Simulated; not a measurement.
Polarisabilities and homonuclear dispersion coefficients (atomic units). Method: scalar-relativistic Kohn-Sham, LDA (Slater exchange, VWN5 correlation), spin-polarised, spherical densities, finite nucleus; open shells are filled with parallel spins first (spin-orbit coupling, left out, can overturn this in heavy ions); Fermi nuclear charge, rms radius of each element as measured or else 0.836 A^(1/3) + 0.57 fm; computed with a radial shooting solver on a logarithmic mesh with Libxc functionals. Response by self-consistent Sternheimer equations with the Hartree and adiabatic LDA kernel, the relativistic mass of each level held fixed and spin-orbit coupling left out. For heavy and open-shell atoms this level of theory can miss by tens of per cent. "Uncoupled" leaves out the induced potential. Quadrupole and octupole values are given only where no p, d or f shell is open.

| species | configuration | alpha1 (bohr^3) | alpha1, uncoupled | C6 | recommended alpha1 |
|---|---|---|---|---|---|
| Cr2+ | [Ar] 3d4 | 4.603 | 5.622 | 13.83 | - |
| U | [Rn] 5f3 6d1 7s2 | 145.7 | 294.3 | - | 129 +/- 17 |
| C+ | [He] 2s2 2p1 | 6.099 | 9.958 | 14.63 | - |
| La | [Xe] 5d1 6s2 | 184.7 | 360.5 | 3265 | 215 +/- 20 |
| Hf+ | [Xe] 4f14 5d1 6s2 | 48.96 | 90.95 | 480.6 | - |
| Pr2+ | [Xe] 4f3 | 15.73 | 43.39 | 71.07 | - |

Recommended values: Schwerdtfeger and Nagle, table of static dipole polarisabilities (2023 update), measured or computed.

Time and hardware: 6 timed runs behind this took 0.41 to 6.1 s of wall time each (median 3 s), on one thread (processor not recorded).
